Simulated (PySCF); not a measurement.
Several species in one continuum solvent.

Computed with PySCF at PBE0/pcSseg-1, non-relativistic, each on one gas-phase PBE0-D3(BJ)/def2-SVP geometry that isn't relaxed in the solvent. The solvent is an IEF-PCM continuum (van der Waals radii × 1.2). Specific hydrogen bonds and non-electrostatic terms are outside this model.

Question: Order them by E(solvent) − E(gas) in chloroform (ε = 4.711), most negative first (kJ/mol).
A. `[cH:1]1[cH:2][c:3]([N:4]2[CH2:5][CH2:6][CH2:7][CH2:8]2)[cH:9][s:10]1` with C2–C3–N4–C5 6°, C3–N4–C5–C6 168°, N4–C5–C6–C7 29°, C5–C6–C7–C8 -37°, C6–C7–C8–N4 31°
B. 1,3,4-oxdiazole (`c1nnco1`)
C. `[O:1]=[P:2]1([CH2:3][OH:4])[CH2:5][CH2:6][S:7][CH2:8][CH2:9]1` with O1–P2–C3–O4 -38°, P2–C3–O4–H 36°, O1–P2–C5–C6 63°, P2–C5–C6–S7 66°, C5–C6–S7–C8 -62°, C6–S7–C8–C9 62°
D. `[O:1]=[C:2]1[CH2:3][CH2:4][O:5][CH2:6][CH2:7]1` with O1–C2–C3–C4 -132°, C2–C3–C4–O5 -53°, C3–C4–O5–C6 62°, C4–O5–C6–C7 -62°

Answer: C (-36.7), B (-24.9), D (-20.9), A (-13.2).

| SMILES | charge | ΔE (kJ/mol) | polarisation term (kJ/mol) | HOMO shift (eV) | dipole gas (D) | dipole solvent (D) | atoms |
| --- | --- | --- | --- | --- | --- | --- | --- |
| O=P1(CO)CCSCC1 | 0 | -36.7 | -40.8 | +0.10 | 2.97 | 3.69 | 20 |
| c1nnco1 | 0 | -24.9 | -28.5 | -0.18 | 3.31 | 4.01 | 7 |
| O=C1CCOCC1 | 0 | -20.9 | -23.2 | -0.04 | 1.81 | 2.19 | 15 |
| c1cc(N2CCCC2)cs1 | 0 | -13.2 | -14.5 | -0.05 | 2.54 | 3.12 | 21 |

The polarisation term is half the interaction of the solute with the induced surface charges.

Timing: 8 timed runs behind this (PBE0/pcSseg-1 NMR shielding; inputs of 7 to 21 atoms) took 5.1 s to 2 min of wall time each (median 53 s), on one thread of Arm Neoverse V1 (where recorded). Some hosts were shared with other jobs, which can slow a run.
